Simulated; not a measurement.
The gradient vanishes at this geometry of SiF2Cl2 (point group C2v).

```xyz
5

Si     0.0557     0.0557     0.0072
F      1.2439     0.3116    -0.9878
F      0.1728     1.1051     1.1701
Cl    -1.6855     0.3240    -0.9557
Cl     0.2132    -1.7963     0.7664
```
Charge 0, spin multiplicity 1.

Problem. Minimum or saddle, according to PBE0/def2-TZVP, restricted?

Solution. Minimum. Vibrational wavenumbers (cm⁻¹): 170, 203, 273, 309, 318, 519, 663, 919, 995.
